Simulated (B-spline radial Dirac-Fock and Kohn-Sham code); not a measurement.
## Atomic SCF run for Rn⁴⁺

ΔSCF core binding energies without Breit or QED terms, calculated with a radial B-spline solver. Keys: rel is the Hamiltonian (dirac, or spin-free x2c and nr, where L3 and M5 stand for the whole 2p and 3d shells), method is hf or an exchange,correlation pair (spin-unpolarised, also for the hole states), nuc the nuclear model, radius_factor scales its radius, rmax is the box in bohr, h the logarithmic mesh step, order the B-spline order, points the quadrature points per cell, c_factor scales the speed of light, and damp, ndamp, maxit and tol steer the iteration. The run stops when the commutator error falls below 10·tol·max(1, Z/10), or the numerical noise floor, and the energy has settled to about 1e-8 Ha; the virial ratio is −V/T.

Input (task.json):

```json
{"items": [{"Z": 86, "q": 4, "cfg": [[1, 0, 2], [2, 0, 2], [2, 1, 6], [3, 0, 2], [3, 1, 6], [3, 2, 10], [4, 0, 2], [4, 1, 6], [4, 2, 10], [4, 3, 14], [5, 0, 2], [5, 1, 6], [5, 2, 10], [6, 0, 2], [6, 1, 2]], "A": 222, "rrms": 5.6915, "do": "settings", "holes": ["K", "L3", "M5"],
  "settings": [{"rel": "dirac", "method": "hf", "nuc": "gauss", "radius_factor": 1.2, "rmax": 45.0, "h": 0.3, "order": 8, "points": 10, "c_factor": 0.9, "maxit": 60, "damp": 0.5, "ndamp": 3, "tol": 1e-08}]}]}
```

Command: `python xray2_run.py task.json out`

Ground-state iterations:

```
iter   energy (Ha)        error
   1   -24136.23436202  3.66e+00
   2   -24139.98197103  1.85e-01
   3   -24140.15842553  7.16e-02
   4   -24140.18184609  3.02e-02
   5   -24140.18585091  5.77e-03
   6   -24140.18610081  6.33e-04
   7   -24140.18610373  1.25e-04
   8   -24140.18610387  3.64e-05
   9   -24140.18610389  2.93e-06
  10   -24140.18610389  2.13e-07
```

The ground state converged in 10 iterations, with total energy -24140.18610 Ha, virial ratio 1.79808 and highest orbital energy -47.87 eV. ΔSCF binding energies: K (1s) 102547.8 eV, L3 (2p3/2) 14726.4 eV, M5 (3d5/2) 2921.2 eV.
